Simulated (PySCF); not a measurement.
# C₆ coefficients of unlike pairs at BLYP

Calculated with PySCF 2.14 from the dipole response of each species, C₆(A,B) = (3/π) ∫ α_A(iu) α_B(iu) du, in atomic units, from isotropic polarisabilities. For ions this is the dispersion term alone; charge-induced terms of lower order in 1/R come first.

```json
{"species": "I²⁺", "configuration": "[Kr] 4d10 5s2 5p3 (4S)", "basis": "aug-cc-pwCVDZ-PP with ECP28MDF (6s5p4d1f)", "relativity": "core potential", "α (bohr³)": "13.89", "C₆ (like pair)": "95.41"}
{"species": "Ag", "configuration": "[Kr] 4d10 5s1 (2S)", "basis": "def2-TZVPPD with the def2 core potential (28 electrons) (6s4p3d2f1g)", "relativity": "core potential", "α (bohr³)": "42.34", "C₆ (like pair)": "284.8"}
{"species": "C²⁺", "configuration": "[He] 2s2 (1S)", "basis": "dyall-acv3z (15s9p4d2f)", "relativity": "spin-free X2C", "α (bohr³)": "4.267", "C₆ (like pair)": "6.550"}
{"species": "Rn²⁺", "configuration": "[Xe] 4f14 5d10 6s2 6p4 (3P)", "basis": "aug-cc-pwCVTZ-PP with ECP60MDF (8s7p6d4f1g)", "relativity": "core potential", "α (bohr³)": "15.51", "C₆ (like pair)": "132.7"}
```

**Question.** Estimate C₆ for C²⁺ with Ag.

**Answer.** The integral gives 41.11. The combination rule 2 C_A C_B / (C_A α_B/α_A + C_B α_A/α_B) gives 39.82 and the geometric mean 43.19.

No spin-orbit coupling is included, so Rn²⁺, close to jj coupling, stand for model states.

The other pairs:

| pair | C₆ |
| --- | --- |
| Rn²⁺, I²⁺ | 112.3 |
| Ag, I²⁺ | 150.4 |
| Rn²⁺, Ag | 174.1 |
| Rn²⁺, C²⁺ | 28.79 |
| C²⁺, I²⁺ | 24.69 |
